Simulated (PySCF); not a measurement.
Constitutional and geometric isomers with formula C3H7B. All species are isolated molecules in the gas phase. One relaxed conformer stands for each flexible species; it need not be the lowest. Strings in code marks are SMILES. All members: neutral, multiplicity 1. Level: PBE-D3(BJ)/def2-TZVP (PySCF). Delta-SCF ions had no search for a lower state.  The removal energy is E(N − 1 electrons) − E(N electrons) at the parent's geometry; ε(HOMO) is measured against the vacuum level.

```json
[
 {"species": "`B=C(C)C`", "−ε(HOMO) (eV)": "4.88", "vertical ionisation energy (Delta-SCF) (eV)": "8.05"},
 {"species": "`[H]/B=C/CC` (B–C–C–C torsion 119°)", "−ε(HOMO) (eV)": "5.21", "vertical ionisation energy (Delta-SCF) (eV)": "8.48"},
 {"species": "`C[C@@H]1BC1`", "−ε(HOMO) (eV)": "5.88", "vertical ionisation energy (Delta-SCF) (eV)": "9.22"},
 {"species": "`BCC=C` (H–B–C–C torsion -22°, B–C–C–C torsion -129°)", "−ε(HOMO) (eV)": "6.13", "vertical ionisation energy (Delta-SCF) (eV)": "9.35"},
 {"species": "`BC(=C)C` (H–B–C–C torsion 0°)", "−ε(HOMO) (eV)": "6.87", "vertical ionisation energy (Delta-SCF) (eV)": "10.06"},
 {"species": "`B/C=C/C` (H–B–C–C torsion 0°)", "−ε(HOMO) (eV)": "6.93", "vertical ionisation energy (Delta-SCF) (eV)": "10.11"},
 {"species": "`BC1CC1` (H–B–C–C torsion 32°)", "−ε(HOMO) (eV)": "7.09", "vertical ionisation energy (Delta-SCF) (eV)": "withheld"}
]
```

Task: Fit vertical ionisation energy (Delta-SCF) = a + b·x to the 6 complete rows by least squares, with x = −ε(HOMO) in eV. Give a, b and the rms residual, and predict the withheld value.

Result: Means of the 6 rows: x̄ = 5.9833, ȳ = 9.2117 eV. Σ(x − x̄)² = 3.5299 and Σ(x − x̄)(y − ȳ) = 3.4696, so b = 0.983 and a = ȳ − b·x̄ = 3.330 eV. The rms residual is 0.058 eV. At x = 7.09 the line gives 10.30 eV, outside the range of the fitted rows. The run for `BC1CC1` (H–B–C–C torsion 32°) gave 10.23 eV, so the line is off by 0.07 eV, within twice the rms residual.

Codes: PySCF.
